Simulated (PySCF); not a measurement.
B(F)(Me)2(NH3) (C2H9BFN), SMILES CB(C)F.N (of its parts, which are bonded in the computed structure), neutral, multiplicity 1.

Geometry: B3LYP-D3(BJ)/def2-SVP.

Level of theory: PySCF with TDA-PBE/def2-SVPD.

Vertical excitations. Isolated molecule, no solvent. State labels are in the subgroup Cs.

Computed UV-visible absorptions:
| state | symmetry | energy (eV) | λ (nm) | f | main pairs |
|---|---|---|---|---|---|
| S1 | A" | 5.05 | 246 | 0.013 | HOMO→LUMO 100 % |
| S2 | A' | 6.14 | 202 | 0.061 | HOMO−1→LUMO 99 % |
| S3 | A" | 6.72 | 185 | 0.001 | HOMO→LUMO+1 100 % |
| S4 | A' | 6.85 | 181 | 0.020 | HOMO→LUMO+2 98 % |
| S5 | A" | 6.96 | 178 | 0.054 | HOMO→LUMO+3 99 % |
| S6 | A" | 7.07 | 175 | 0.002 | HOMO−2→LUMO 100 % |
| S7 | A' | 7.40 | 167 | 0.012 | HOMO−3→LUMO 99 % |
| S8 | A" | 7.52 | 165 | 0.001 | HOMO−4→LUMO 100 % |
| S9 | A' | 7.62 | 163 | 0.044 | HOMO→LUMO+4 97 % |
| S10 | A' | 7.71 | 161 | 0.037 | HOMO−5→LUMO 93 % |
| T1 | A" | 4.99 | 248 | 0 | HOMO→LUMO 100 % |
| T2 | A' | 5.98 | 207 | 0 | HOMO−1→LUMO 100 % |
| T3 | A" | 6.64 | 187 | 0 | HOMO→LUMO+1 99 % |
| T4 | A' | 6.70 | 185 | 0 | HOMO→LUMO+2 100 % |
Triplets are in the Tamm–Dancoff approximation.
